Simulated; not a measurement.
Bk3+, configuration [Rn] 5f8.

Calculated with a radial shooting solver on a logarithmic mesh with Libxc functionals: Dirac Kohn-Sham, BLYP, spin-unpolarised, spherical densities, point nucleus; open shells fill j = l - 1/2 first.

Energy parts (hartree):
part                       energy
total                 -32229.1004
kinetic                40877.9498
electron-nucleus      -84402.3527
Hartree                11825.0755
exchange-correlation    -529.7730

Orbitals (lengths in bohr, moments of r in powers of bohr; <r^-3> diverges for s and p1/2):
| orbital | occ. | eigenvalue (hartree) | <r^-3> | <r> |
|---|---|---|---|---|
| 1s1/2 | 2 | -4852.699 | - | 0.01257 |
| 2s1/2 | 2 | -925.7315 | - | 0.05193 |
| 2p1/2 | 2 | -893.7750 | - | 0.04175 |
| 2p3/2 | 4 | -709.8926 | 42910 | 0.05270 |
| 3s1/2 | 2 | -238.3213 | - | 0.1356 |
| 3p1/2 | 2 | -223.8720 | - | 0.1270 |
| 3p3/2 | 4 | -180.9084 | 10890 | 0.1467 |
| 3d3/2 | 4 | -158.6704 | 1950 | 0.1260 |
| 3d5/2 | 6 | -150.2416 | 1452 | 0.1317 |
| 4s1/2 | 2 | -63.30377 | - | 0.2933 |
| 4p1/2 | 2 | -56.70879 | - | 0.2909 |
| 4p3/2 | 4 | -45.20906 | 2960 | 0.3288 |
| 4d3/2 | 4 | -34.91339 | 503.0 | 0.3234 |
| 4d5/2 | 6 | -32.84292 | 363.8 | 0.3344 |
| 4f5/2 | 6 | -19.28080 | 92.80 | 0.3190 |
| 4f7/2 | 8 | -18.71751 | 86.22 | 0.3243 |
| 5s1/2 | 2 | -15.15729 | - | 0.6011 |
| 5p1/2 | 2 | -12.49904 | - | 0.6216 |
| 5p3/2 | 4 | -9.60165 | 742.1 | 0.7018 |
| 5d3/2 | 4 | -5.74301 | 106.9 | 0.7731 |
| 5d5/2 | 6 | -5.31172 | 75.96 | 0.8008 |
| 5f5/2 | 6 | -1.17281 | 9.992 | 1.153 |
| 5f7/2 | 2 | -1.11529 | 9.008 | 1.187 |
| 6s1/2 | 2 | -2.99982 | - | 1.316 |
| 6p1/2 | 2 | -2.20816 | - | 1.460 |
| 6p3/2 | 4 | -1.73153 | 115.7 | 1.698 |

The highest occupied level is 5f7/2 at -30.349 eV. The density falls to 0.001 e/bohr^3 at r = 3.44 bohr. For comparison, the ionisation energy in NIST's Atomic Spectra Database is 36.0 eV (semi-empirical). In exact Kohn-Sham theory the highest level is minus the ionisation energy, but local and semilocal functionals leave it too shallow, through self-interaction and a potential that decays too fast; potentials with the right tail come closer. Summed over all electrons, <r^2> = 49.88 bohr^2, which gives a Langevin (diamagnetic) susceptibility term of -39.5 x 10^-6 cm^3/mol.

Beside tabulated values, note that spin-unpolarised runs miss the spin-polarisation part of the exchange energy of open shells.

The run behind this took 0.35 s on one thread (processor not recorded).
